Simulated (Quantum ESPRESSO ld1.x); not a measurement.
Results of a calculation; reference values are marked as such.
All-electron atom: Np III in [Rn] 5f3.5 7p1.5 (fractional occupations, a model configuration). Code: ld1.x of Quantum ESPRESSO 7.5. Model: Dirac Kohn-Sham, PBE, spin-unpolarised, spherical densities, point nucleus; open shells fill j = l - 1/2 first.

Normalised radial functions P(r) = r R(r) (large component), r in bohr:

r            5f5/2    7p3/2
0.0006333   0.0000   0.0002
0.0007432   0.0000   0.0003
0.0008721   0.0000   0.0004
0.001023    0.0000   0.0005
0.001201    0.0000   0.0007
0.001409    0.0000   0.0010
0.001667    0.0000   0.0013
0.001956    0.0000   0.0017
0.002296    0.0000   0.0023
0.002694    0.0000   0.0031
0.003162    0.0000   0.0040
0.00371     0.0000   0.0053
0.004354    0.0000   0.0070
0.00511     0.0000   0.0091
0.005996    0.0000   0.0118
0.007037    0.0000   0.0151
0.008258    0.0001   0.0192
0.009691    0.0001   0.0242
0.01146     0.0003   0.0303
0.01345     0.0004   0.0370
0.01579     0.0008   0.0443
0.01853     0.0013   0.0518
0.02174     0.0022   0.0588
0.02551     0.0038   0.0641
0.02994     0.0064   0.0664
0.03513     0.0106   0.0640
0.04123     0.0174   0.0553
0.04838     0.0279   0.0388
0.05678     0.0439   0.0144
0.06663     0.0674  -0.0162
0.07819     0.1005  -0.0488
0.0925      0.1478  -0.0776
0.1085      0.2051  -0.0909
0.1274      0.2726  -0.0823
0.1495      0.3444  -0.0481
0.1754      0.4098   0.0072
0.2059      0.4540   0.0692
0.2416      0.4594   0.1161
0.2835      0.4096   0.1258
0.3327      0.2948   0.0863
0.3904      0.1164   0.0040
0.4581     -0.1109  -0.0940
0.5376     -0.3599  -0.1689
0.6309     -0.5961  -0.1845
0.7463     -0.7917  -0.1197
0.8758     -0.9021   0.0046
1.028      -0.9303   0.1491
1.206      -0.8853   0.2632
1.415      -0.7857   0.3041
1.661      -0.6529   0.2502
1.949      -0.5077   0.1073
2.287      -0.3684  -0.0929
2.684      -0.2484  -0.3033
3.15       -0.1548  -0.4753
3.697      -0.0885  -0.5711
4.338      -0.0453  -0.5683
5.132      -0.0193  -0.4704
6.022      -0.0073  -0.3324
7.067      -0.0023  -0.1973
8.293      -0.0006  -0.0958
9.732      -0.0001  -0.0372
11.42      0.0000  -0.0112
13.4       0.0000  -0.0026

5f5/2: eigenvalue -23.151 eV, 1 radial node at r = 0.425 bohr, <r> = 1.32 bohr, 90 % of the charge inside 2.09 bohr. 7p3/2 (empty): eigenvalue -11.659 eV, 5 radial nodes at r = 0.0614, 0.172, 0.393, 0.871, 2.13 bohr, <r> = 4.31 bohr, 90 % of the charge inside 6.07 bohr.

The calculation behind this took 1.1 s of wall time on one thread of Intel Xeon at 2.6 GHz. The host was shared with other jobs.
